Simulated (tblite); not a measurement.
Parent: `[CH3:1][O:2][CH2:3][SiH:4]1[CH2:5][O:6][CH2:7]1` with C1–O2–C3–Si4 -179°, O2–C3–Si4–C5 -88°, C4H10O2Si.

The geometries are computed with GFN2-xTB (gas phase). One conformer each, not checked by frequencies here.

```json
{"coordinate of the parent": "C1–O2", "value": "1.404 Å"}
{"coordinate of the parent": "O2–C3", "value": "1.414 Å"}
{"coordinate of the parent": "C3–Si4", "value": "1.904 Å"}
{"coordinate of the parent": "Si4–C5", "value": "1.923 Å"}
{"coordinate of the parent": "C5–O6", "value": "1.436 Å"}
{"coordinate of the parent": "O6–C7", "value": "1.434 Å"}
{"coordinate of the parent": "Si4–C7", "value": "1.924 Å"}
{"coordinate of the parent": "C1–O2–C3", "value": "113.3°"}
{"coordinate of the parent": "O2–C3–Si4", "value": "104.1°"}
{"coordinate of the parent": "C3–Si4–C5", "value": "119.3°"}
{"coordinate of the parent": "C3–Si4–C7", "value": "119.0°"}
{"coordinate of the parent": "C5–Si4–C7", "value": "71.5°"}
{"coordinate of the parent": "Si4–C5–O6", "value": "92.4°"}
{"coordinate of the parent": "C5–O6–C7", "value": "103.2°"}
{"coordinate of the parent": "Si4–C7–O6", "value": "92.3°"}
```

Q: How does the shared frame change in `[CH3:1][O:2][C@@H:3]([F:4])[SiH:5]1[CH2:6][O:7][CH2:8]1` with C1–O2–C3–F4 68°, O2–C3–Si5–C6 163°, C4H9FO2Si? Atoms pair as C1 = C1, O2 = O2, C3 = C3, Si4 = Si5, C5 = C8, O6 = O7, C7 = C6 (parent first).

A: 
```json
{"parent": "C1–O2", "relative": "C1–O2", "value in the relative": "1.419 Å", "change": "+0.015"}
{"parent": "O2–C3", "relative": "O2–C3", "value in the relative": "1.373 Å", "change": "-0.041"}
{"parent": "C3–Si4", "relative": "C3–Si5", "value in the relative": "1.924 Å", "change": "+0.020"}
{"parent": "Si4–C5", "relative": "Si5–C8", "value in the relative": "1.920 Å", "change": "-0.003"}
{"parent": "C5–O6", "relative": "C8–O7", "value in the relative": "1.435 Å", "change": "-0.001"}
{"parent": "O6–C7", "relative": "O7–C6", "value in the relative": "1.435 Å", "change": "+0.001"}
{"parent": "Si4–C7", "relative": "Si5–C6", "value in the relative": "1.922 Å", "change": "-0.002"}
{"parent": "C1–O2–C3", "relative": "C1–O2–C3", "value in the relative": "115.1°", "change": "+1.8"}
{"parent": "O2–C3–Si4", "relative": "O2–C3–Si5", "value in the relative": "104.9°", "change": "+0.8"}
{"parent": "C3–Si4–C5", "relative": "C3–Si5–C8", "value in the relative": "116.7°", "change": "-2.6"}
{"parent": "C3–Si4–C7", "relative": "C3–Si5–C6", "value in the relative": "118.7°", "change": "-0.3"}
{"parent": "C5–Si4–C7", "relative": "C8–Si5–C6", "value in the relative": "71.7°", "change": "+0.2"}
{"parent": "Si4–C5–O6", "relative": "Si5–C8–O7", "value in the relative": "92.2°", "change": "-0.2"}
{"parent": "C5–O6–C7", "relative": "C8–O7–C6", "value in the relative": "103.3°", "change": "+0.1"}
{"parent": "Si4–C7–O6", "relative": "Si5–C6–O7", "value in the relative": "92.1°", "change": "-0.2"}
```

Of the parent's bonds, O2–C3 changes most (-0.041 Å). Bonds of the relative outside the shared frame: C3–F4 1.397 Å. Point group C1 → C1.

Time and hardware: of two timed runs behind this (GFN2-xTB geometry optimisation; inputs of 17 atoms), the shorter took 1.8 s of wall time and the longer 1.9 s, on one thread of Intel Xeon at 2.5 GHz. The hosts were shared, so the times are rough.
